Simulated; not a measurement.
## Reading a saddle point

A first-order saddle point of ZnH$_{4}$OF$_{2}$, closed shell, PBE0-D4/def2-TZVP, with one imaginary mode of 897i cm⁻¹:

```xyz
8
angstrom
Zn 0.0404 -0.5744 0.4413
H 1.1472 -0.3936 -0.8388
O -0.1556 -1.8242 1.7001
H -0.4039 1.4510 -0.8137
F -0.9830 1.0782 0.0837
H 0.8560 0.4229 -1.2267
F 0.3832 1.4974 -1.6472
H -0.8843 -1.6574 2.3015
```

Program: an electronic-structure code. Basis: def2-TZVPP and def2-QZVPP. Cores are frozen in the correlated methods. The 3s and 3p shells of Cu and Zn are frozen; filled d shells are correlated. Extrapolation: Hartree–Fock as exp(−7.88 √X), correlation as X^−2.97.

(1) Which contacts change along the imaginary mode, and what lies on either side? (Judge from chemistry; the calculation decides.)

(2) Which side is lower, and how far does the saddle lie above each? (To be estimated.)

No T1 diagnostic of these runs exceeds 0.016.

Results:

(1) By the calculation: The step is ZnH₂O ([OH][ZnH]) + HF + HF → ZnHOF ([OH][Zn][F]) + HF + H₂, with the molecules in contact on both sides. Shortening one way: Zn1–F5, H2–H6, H4–F7; lengthening the same way: Zn1–H2, H4–F5, H6–F7.
```csv
pair,one side (Å),saddle (Å),other side (Å)
Zn1–F5,2.37,1.98,1.77
H2–H6,1.48,0.95,0.76
H4–F7,1.62,1.15,0.94
Zn1–H2,1.55,1.70,2.28
H4–F5,0.95,1.13,1.59
H6–F7,0.95,1.25,2.33
```

(2) By the calculation: The side with Zn1–F5, H2–H6, H4–F7 short is lower by 0.358 eV; the saddle lies 0.840 eV above it and 0.483 eV above the other (CCSD(T) at an estimated basis limit (MP2 extrapolated from triple and quadruple zeta, plus CCSD(T) − MP2 in triple zeta); electronic energies).

Labels in which every atom is bracketed show which atoms are joined, not bond orders.

For scale, one of the runs: CCSD(T)/def2-TZVPP, 213 basis functions, launched by `dft run in.yaml --threads 8 --pin off --events-out ev --progress --plain --max-ram 19148MiB`. Time: 54 s of wall clock on 8 CPU threads of an Arm Neoverse V1; the host was shared. Peak host memory: 3.3 GiB.
